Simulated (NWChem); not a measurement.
```tsv
	SMILES	formula	geometry optimised at
A	[SeH][Zn][SeH]	ZnH2Se2	PBE0/def2-SVP
B	[SeH][Te][SeH]	H2TeSe2	PBE0/def2-SVP
C	[SeH][Be][SeH]	BeH2Se2	PBE0/def2-SVP
D	[F][Cu]	CuF	PBE0/def2-SVP
```

Q: Rank by vertical ionisation energy (ΔSCF), lowest first, as NWChem gives it at PBE0/def2-SVP; def2 core potentials past Kr. Flexible species stand in one conformer each, which need not be the lowest.

A: B (8.68 eV), A (8.92 eV), C (9.37 eV), D (10.05 eV)
